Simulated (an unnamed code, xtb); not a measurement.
One start relaxed at several levels (xtb for GFN2-xTB, else the unnamed code in def2-TZVP; the unnamed code runs restricted): FH5O2Si2, drawn as O[Si](O)(F)[SiH3].

```xyz
10

F     -0.8162    -2.0260    -0.9480
O     -1.3226    -0.6482     1.4087
Si     0.0496     1.0674    -0.9773
O      1.2993    -1.3884     0.7332
Si    -0.2143    -0.8642     0.1153
H     -0.9123     0.0498     1.9790
H     -1.2485     1.5098    -1.5076
H      0.9964     0.8761    -2.0858
H      0.5745     2.0814    -0.0509
H      1.5939    -0.6577     1.3334
```
Charge 0, spin multiplicity 1.

The start has about Cs symmetry, which a relaxation tends to keep; saddle points are then followed down their imaginary modes, and whether a run stops on one can hang on numerical noise. Bonds are judged by distance (1.2 times the sum of covalent radii, 1.32 for bridging hydrogen, 1.5 where pieces are held stiffly; atoms across a flat four-ring of two O, N, S or halogen bridges, and doubly bridged s-block atoms, are not joined).

| level | first stationary point | lowering from it (kcal/mol) | final structure | point group | F–Si bonds (Å) | O–Si bonds (Å) | Si–Si bonds (Å) | lowest mode (cm⁻¹) | rough cost (core-s, shared machine) |
|---|---|---|---|---|---|---|---|---|---|
| GFN2-xTB | first-order saddle, 146i cm⁻¹ | 4.6 | same bonds | C1 | 1.627 | 1.610 to 1.627 | 2.279 | 11i | - |
| PBE | first-order saddle, 174i cm⁻¹ | 2.9 | same bonds | C1 | 1.623 | 1.643 to 1.656 | 2.343 | 90 | 700 |
| PBE0 | first-order saddle, 185i cm⁻¹ | 3.1 | same bonds | C1 | 1.602 | 1.625 to 1.637 | 2.334 | 92 | 1000 |

GFN2-xTB: Another start of this set ends 52.2 kcal/mol lower at this level (O[SiH2]O[SiH2]F; C1).
PBE: Another start of this set ends 18.9 kcal/mol lower at this level (O[SiH2]O[SiH2]F; C1).
PBE0: Another start of this set ends 21.2 kcal/mol lower at this level (O[SiH2]O[SiH2]F; C1).
